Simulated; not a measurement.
Reactions of CH7NOSSi (`NC(O)S[SiH3]`).

Gas-phase electronic energies from the program, PBE0-D4/def2-TZVP geometries. CBS: MP2 limit from def2 TZ/QZ plus the TZ coupled-cluster correction, frozen cores. This one scheme is used for every species, atoms too. Functionals use def2-TZVPP. No spin–orbit coupling; open shells (•) take unrestricted orbitals. Spin–orbit coupling would lower the free atoms: a little for C, O, S, Si. One conformer a species, not always the lowest.

```json
{"reaction": "`NC(O)S[SiH3]` + H₂S → `OC(S)S[SiH3]` + NH₃", "CCSD(T)/CBS(def2) (kcal/mol)": "?"}
{"reaction": "`NC(O)S[SiH3]` + `SS` → `NC(O)SS` + `[SiH3]S`", "CCSD(T)/CBS(def2) (kcal/mol)": "-4.4"}
{"reaction": "`NC(O)S[SiH3]` + CH₃NH₂ → `CNC(N)O` + `[SiH3]S`", "CCSD(T)/CBS(def2) (kcal/mol)": "-3.8"}
{"reaction": "`NC(O)S[SiH3]` + SiH₄ → `NC([SiH3])S[SiH3]` + H₂O", "CCSD(T)/CBS(def2) (kcal/mol)": "?"}
{"reaction": "`NC(O)S[SiH3]` → C• + 7 H• + N• + O• + S• + Si•", "CCSD(T)/CBS(def2) (kcal/mol)": "972.3"}
{"reaction": "`NC(O)S[SiH3]` + H–F → `OC(F)S[SiH3]` + NH₃", "CCSD(T)/CBS(def2) (kcal/mol)": "2.0"}
```

**Question.** Fill in the missing values. (Estimate.)

**Answer.** Computed: `NC(O)S[SiH3]` + H₂S → `OC(S)S[SiH3]` + NH₃: +0.6 kcal/mol; `NC(O)S[SiH3]` + SiH₄ → `NC([SiH3])S[SiH3]` + H₂O: -11.0 kcal/mol.

Largest T1 diagnostic: 0.012, for `OC(F)S[SiH3]`.

Wall-clock times of runs on species here: PBE0-D4/def2-TZVP vibrational analysis (10 runs), 0.8 s to 6.7 min each. They ran on 2 to 4 threads of various AMD EPYC and Arm Neoverse processors (where recorded). Some shared hosts; development build.
